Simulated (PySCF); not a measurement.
H$_{4}$Al$_{2}$F$_{2}$, singlet, geometry from GFN2-xTB (such geometries of metal compounds can be far from the true shape); PBE0/6-31G*, polarisability by finite fields (PySCF).

PySCF was given this input:
```python
from pyscf import gto, scf, dft

mol = gto.M(
    atom='''
Al    1.401740   -0.005015   -0.012570
Al   -1.401740    0.005015    0.012570
F     0.004040    1.171536   -0.016914
H     2.065590    0.012566    1.363771
H     2.040658   -0.027258   -1.400593
F    -0.004040   -1.171536    0.016914
H    -2.040658    0.027258    1.400593
H    -2.065590   -0.012566   -1.363771
''',
    basis='6-31g*',
    charge=0,
    spin=0,
    verbose=4,
)

mf = dft.RKS(mol)
mf.xc = 'pbe0'
mf.conv_tol = 1e-11
mf.kernel()
h0, z, done = mf.get_hcore(), mol.intor('int1e_r')[2], []
def energy(F):
    f = mf.copy()
    f.scf_summary = {}
    f.get_hcore = lambda *a: h0 + F * z
    e = f.kernel(mf.make_rdm1())
    done.append(f.converged)
    return e
F = 0.05
alpha = -(energy(F) + energy(-F) - 2 * mf.e_tot) / F**2
print('alpha_zz =', alpha)
```

It wrote (shortened):

```
PySCF version 2.14.0

[INPUT] verbose = 4
[INPUT] num. atoms = 8
[INPUT] num. electrons = 48
[INPUT] charge = 0
[INPUT] spin (= nelec alpha-beta = 2S) = 0
[INPUT] symmetry False subgroup None
[INPUT] Mole.unit = angstrom
[INPUT] Symbol           X                Y                Z      unit          X                Y                Z       unit  Magmom
[INPUT]  1 Al     1.401740000000  -0.005015000000  -0.012570000000 AA    2.648904697848  -0.009476976515  -0.023753857386 Bohr   0.0
[INPUT]  2 Al    -1.401740000000   0.005015000000   0.012570000000 AA   -2.648904697848   0.009476976515   0.023753857386 Bohr   0.0
[INPUT]  3 F      0.004040000000   1.171536000000  -0.016914000000 AA    0.007634493543   2.213882185068  -0.031962827671 Bohr   0.0
[INPUT]  4 H      2.065590000000   0.012566000000   1.363771000000 AA    3.903399385640   0.023746298481   2.577153686624 Bohr   0.0
[INPUT]  5 H      2.040658000000  -0.027258000000  -1.400593000000 AA    3.856284733903  -0.051510154703  -2.646737181983 Bohr   0.0
[INPUT]  6 F     -0.004040000000  -1.171536000000   0.016914000000 AA   -0.007634493543  -2.213882185068   0.031962827671 Bohr   0.0
[INPUT]  7 H     -2.040658000000   0.027258000000   1.400593000000 AA   -3.856284733903   0.051510154703   2.646737181983 Bohr   0.0
[INPUT]  8 H     -2.065590000000  -0.012566000000  -1.363771000000 AA   -3.903399385640  -0.023746298481  -2.577153686624 Bohr   0.0

nuclear repulsion = 225.912671732409
number of shells = 36
number of NR pGTOs = 172
number of NR cGTOs = 72
basis = 6-31g*
ecp = {}

******** <class 'pyscf.dft.rks.RKS'> ********
method = RKS
initial guess = minao
damping factor = 0
level_shift factor = 0
DIIS = <class 'pyscf.scf.diis.CDIIS'>
diis_start_cycle = 1
diis_space = 8
diis_damp = 0
SCF conv_tol = 1e-11
SCF conv_tol_grad = None
SCF max_cycles = 50
direct_scf = True
direct_scf_tol = 1e-13
XC library pyscf.dft.libxc version 7.1.2
    S. Lehtola, C. Steigemann, M. J. T. Oliveira, and M. A. L. Marques,  SoftwareX 7, 1–5 (2018)
XC functionals = pbe0
    C. Adamo and V. Barone,  J. Chem. Phys. 110, 6158 (1999)
    M. Ernzerhof and G. E. Scuseria,  J. Chem. Phys. 110, 5029 (1999)
radial grids:
    Treutler-Ahlrichs [JCP 102, 346 (1995); DOI:10.1063/1.469408] (M4) radial grids

becke partition: Becke, JCP 88, 2547 (1988); DOI:10.1063/1.454033
pruning grids: <function nwchem_prune>
grids dens level: 3
symmetrized grids: False
atomic radii adjust function: <function treutler_atomic_radii_adjust>
small_rho_cutoff = 0
Set gradient conv threshold to 3.16228e-06
Initial guess from minao.
tot grids = 106120
init E= -686.616366289616
  HOMO = -0.336951685979847  LUMO = -0.052721501777246  gap/eV = 7.73430
cycle= 1 E= -686.589755777937  delta_E= 0.0266  |g|= 0.638  |ddm|= 2.26
  HOMO = -0.299926022334799  LUMO = -0.0103878075880193  gap/eV = 7.87874
cycle= 2 E= -686.538682513082  delta_E= 0.0511  |g|= 0.871  |ddm|= 0.841
  HOMO = -0.313390687821005  LUMO = -0.017216999786569  gap/eV = 8.05930
cycle= 3 E= -686.656354287375  delta_E= -0.118  |g|= 0.0273  |ddm|= 0.506
  HOMO = -0.315578110301448  LUMO = -0.0147256992772054  gap/eV = 8.18661
cycle= 4 E= -686.656563163639  delta_E= -0.000209  |g|= 0.00555  |ddm|= 0.0433
  HOMO = -0.315874145115637  LUMO = -0.0153850206472574  gap/eV = 8.17673
cycle= 5 E= -686.656572585813  delta_E= -9.42e-06  |g|= 0.000575  |ddm|= 0.00869
  HOMO = -0.315727424067359  LUMO = -0.0153425086560333  gap/eV = 8.17389
cycle= 6 E= -686.656572672724  delta_E= -8.69e-08  |g|= 6.43e-05  |ddm|= 0.000559
  HOMO = -0.315718961353736  LUMO = -0.015332611977172  gap/eV = 8.17393
cycle= 7 E= -686.656572673546  delta_E= -8.22e-10  |g|= 1.04e-05  |ddm|= 7e-05
  HOMO = -0.315720914708607  LUMO = -0.015333659274178  gap/eV = 8.17395
cycle= 8 E= -686.656572673571  delta_E= -2.48e-11  |g|= 4.13e-07  |ddm|= 1.01e-05
  HOMO = -0.31572077204191  LUMO = -0.015333572570531  gap/eV = 8.17395
cycle= 9 E= -686.656572673568  delta_E= 3.07e-12  |g|= 4.61e-08  |ddm|= 6.17e-07
  HOMO = -0.315720782302647  LUMO = -0.0153335723891121  gap/eV = 8.17395
Extra cycle  E= -686.656572673568  delta_E= -4.55e-13  |g|= 1.56e-08  |ddm|= 1.02e-07
converged SCF energy = -686.656572673568

******** <class 'pyscf.dft.rks.RKS'> ********
method = RKS
initial guess = minao
damping factor = 0
level_shift factor = 0
DIIS = <class 'pyscf.scf.diis.CDIIS'>
diis_start_cycle = 1
diis_space = 8
diis_damp = 0
SCF conv_tol = 1e-11
SCF conv_tol_grad = None
SCF max_cycles = 50
direct_scf = True
direct_scf_tol = 1e-13
XC library pyscf.dft.libxc version 7.1.2
    S. Lehtola, C. Steigemann, M. J. T. Oliveira, and M. A. L. Marques,  SoftwareX 7, 1–5 (2018)
XC functionals = pbe0
    C. Adamo and V. Barone,  J. Chem. Phys. 110, 6158 (1999)
    M. Ernzerhof and G. E. Scuseria,  J. Chem. Phys. 110, 5029 (1999)
radial grids:
    Treutler-Ahlrichs [JCP 102, 346 (1995); DOI:10.1063/1.469408] (M4) radial grids

becke partition: Becke, JCP 88, 2547 (1988); DOI:10.1063/1.454033
pruning grids: <function nwchem_prune>
grids dens level: 3
symmetrized grids: False
atomic radii adjust function: <function treutler_atomic_radii_adjust>
small_rho_cutoff = 0
Overwritten attributes  get_hcore  of <class 'pyscf.dft.rks.RKS'>
Set gradient conv threshold to 3.16228e-06
init E= -686.656572673568
  HOMO = -0.251964885829727  LUMO = -0.0512499252300578  gap/eV = 5.46173
cycle= 1 E= -686.704498401145  delta_E= -0.0479  |g|= 0.122  |ddm|=  1.1
  HOMO = -0.302930178082531  LUMO = -0.0221202485834059  gap/eV = 7.64123
cycle= 2 E= -686.70908240708  delta_E= -0.00458  |g|= 0.0664  |ddm|= 0.327
  HOMO = -0.288674022274592  LUMO = -0.0288164491240388  gap/eV = 7.07108
cycle= 3 E= -686.710625263084  delta_E= -0.00154  |g|= 0.0184  |ddm|= 0.105
  HOMO = -0.288008261972531  LUMO = -0.0292032269593947  gap/eV = 7.04244
cycle= 4 E= -686.710678142922  delta_E= -5.29e-05  |g|= 0.00141  |ddm|= 0.0113
  HOMO = -0.287895488463243  LUMO = -0.0290522189541358  gap/eV = 7.04348
cycle= 5 E= -686.71067853173  delta_E= -3.89e-07  |g|= 0.000272  |ddm|= 0.00174
  HOMO = -0.287923656652499  LUMO = -0.0290657762258237  gap/eV = 7.04388
cycle= 6 E= -686.710678544525  delta_E= -1.28e-08  |g|= 0.00017  |ddm|= 0.000387
  HOMO = -0.287929018794322  LUMO = -0.0290674060383456  gap/eV = 7.04398
cycle= 7 E= -686.710678549085  delta_E= -4.56e-09  |g|= 1.73e-05  |ddm|= 0.000113
  HOMO = -0.287929717717123  LUMO = -0.0290660698367851  gap/eV = 7.04404
cycle= 8 E= -686.710678549149  delta_E= -6.42e-11  |g|= 1.81e-06  |ddm|= 1.92e-05
  HOMO = -0.287929693901859  LUMO = -0.0290662323328208  gap/eV = 7.04403
cycle= 9 E= -686.710678549147  delta_E= 1.93e-12  |g|= 1.52e-07  |ddm|= 3.05e-06
  HOMO = -0.287929595626117  LUMO = -0.0290662323229216  gap/eV = 7.04403
Extra cycle  E= -686.710678549146  delta_E= 6.82e-13  |g|= 7.74e-08  |ddm|= 3.94e-07
converged SCF energy = -686.710678549146

******** <class 'pyscf.dft.rks.RKS'> ********
method = RKS
initial guess = minao
damping factor = 0
level_shift factor = 0
DIIS = <class 'pyscf.scf.diis.CDIIS'>
diis_start_cycle = 1
diis_space = 8
diis_damp = 0
SCF conv_tol = 1e-11
SCF conv_tol_grad = None
SCF max_cycles = 50
direct_scf = True
direct_scf_tol = 1e-13
XC library pyscf.dft.libxc version 7.1.2
    S. Lehtola, C. Steigemann, M. J. T. Oliveira, and M. A. L. Marques,  SoftwareX 7, 1–5 (2018)
XC functionals = pbe0
    C. Adamo and V. Barone,  J. Chem. Phys. 110, 6158 (1999)
    M. Ernzerhof and G. E. Scuseria,  J. Chem. Phys. 110, 5029 (1999)
radial grids:
    Treutler-Ahlrichs [JCP 102, 346 (1995); DOI:10.1063/1.469408] (M4) radial grids

becke partition: Becke, JCP 88, 2547 (1988); DOI:10.1063/1.454033
pruning grids: <function nwchem_prune>
grids dens level: 3
symmetrized grids: False
atomic radii adjust function: <function treutler_atomic_radii_adjust>
small_rho_cutoff = 0
Set gradient conv threshold to 3.16228e-06
init E= -686.656572673568
  HOMO = -0.251964885829731  LUMO = -0.0512499252300707  gap/eV = 5.46173
cycle= 1 E= -686.704498401145  delta_E= -0.0479  |g|= 0.122  |ddm|=  1.1
  HOMO = -0.302930178082526  LUMO = -0.0221202485834053  gap/eV = 7.64123
cycle= 2 E= -686.70908240708  delta_E= -0.00458  |g|= 0.0664  |ddm|= 0.327
  HOMO = -0.288674022274582  LUMO = -0.0288164491240486  gap/eV = 7.07108
cycle= 3 E= -686.710625263084  delta_E= -0.00154  |g|= 0.0184  |ddm|= 0.105
  HOMO = -0.288008261972506  LUMO = -0.0292032269594071  gap/eV = 7.04244
cycle= 4 E= -686.710678142923  delta_E= -5.29e-05  |g|= 0.00141  |ddm|= 0.0113
  HOMO = -0.287895488463273  LUMO = -0.0290522189541722  gap/eV = 7.04348
cycle= 5 E= -686.71067853173  delta_E= -3.89e-07  |g|= 0.000272  |ddm|= 0.00174
  HOMO = -0.287923656652514  LUMO = -0.0290657762258557  gap/eV = 7.04388
cycle= 6 E= -686.710678544521  delta_E= -1.28e-08  |g|= 0.00017  |ddm|= 0.000387
  HOMO = -0.287929018794288  LUMO = -0.0290674060383536  gap/eV = 7.04398
cycle= 7 E= -686.710678549086  delta_E= -4.57e-09  |g|= 1.73e-05  |ddm|= 0.000113
  HOMO = -0.287929717717143  LUMO = -0.0290660698367939  gap/eV = 7.04404
cycle= 8 E= -686.71067854915  delta_E= -6.37e-11  |g|= 1.81e-06  |ddm|= 1.92e-05
  HOMO = -0.287929693901877  LUMO = -0.0290662323328159  gap/eV = 7.04403
cycle= 9 E= -686.710678549147  delta_E= 3.18e-12  |g|= 1.52e-07  |ddm|= 3.05e-06
  HOMO = -0.287929595626166  LUMO = -0.0290662323228306  gap/eV = 7.04403
Extra cycle  E= -686.710678549146  delta_E= 1.14e-12  |g|= 7.74e-08  |ddm|= 3.94e-07
converged SCF energy = -686.710678549146
alpha_zz = 43.284700462118046
```
